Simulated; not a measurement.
Reactions of `[CH3][GeH2][Cl]`.

Calculated with an electronic-structure code (gas phase, PBE0-D4/def2-TZVP geometries, no zero-point term in ΔE). CBS: MP2 limit from def2 TZ/QZ plus the TZ coupled-cluster correction, frozen cores. This one scheme is used for every species, atoms too. DFT in def2-TZVPP. Open shells (•) are unrestricted, without spin–orbit coupling. Spin–orbit coupling would lower the free atoms: a little for C, Cl, F; clearly for Ge. Bonds to Br, Ge are less sure, by a few kJ/mol each and by 10 to 20 or more in all where they break to atoms, as the def2 sets lack core-valence functions. Scalar relativity is left out up to krypton. Each species was taken in one conformer, which may not be the lowest.

```
                                                                     reaction  CCSD(T)/CBS(def2) (kJ/mol)
               `[CH3][GeH2][Cl]` + `F[C](F)F`• → `[CH3][GeH][Cl]`• + `FC(F)F`                         -99
                                       `[CH3][GeH2][Cl]` → HCl + `[CH3][GeH]`                         243
                       `[CH3][GeH2][Cl]` + `O=CO` → `[CH3][GeH2][O]C=O` + HCl                          34
      `[CH3][GeH2][Cl]` + `CO[Si](N)(F)Cl` → `CN[Si](F)(Cl)OC` + `[Cl][GeH3]`                           ?
                                     `[CH3][GeH2][Cl]` → Cl• + `[CH3][GeH2]`•                         434
`[CH3][GeH2][Cl]` + `[AlH2][CH2]CBr` → `[CH3][GeH2][CH2]Br` + `[AlH2][CH2]Cl`                         125
                                    `[CH3][GeH2][Cl]` → C• + Cl• + Ge• + 5 H•                           ?
                             `[CH3][GeH2][Cl]` + F• → `[CH3][GeH][Cl]`• + H–F                        -216
```

(1) Fill in the missing values. (An estimate is asked.)

Largest T1 diagnostic: 0.016, for `O=CO`.

## Answers

(1) The calculation gave: `[CH3][GeH2][Cl]` + `CO[Si](N)(F)Cl` → `CN[Si](F)(Cl)OC` + `[Cl][GeH3]`: +83.0 kJ/mol; `[CH3][GeH2][Cl]` → C• + Cl• + Ge• + 5 H•: +2562.6 kJ/mol.

Wall-clock times of runs on species here (2 to 14 atoms): PBE0-D4/def2-TZVPP single point (16 runs), 0.15 to 7.5 s each on 2 to 4 threads, plus one NVIDIA H100 GPU for one of the runs; PBE0-D4/def2-TZVP vibrational analysis (13 runs), 1.2 s to 3.5 min each on 2 to 4 threads. They ran on various AMD EPYC and Arm Neoverse processors (where recorded). Some hosts and some GPUs were shared with other jobs. The program was a development build.
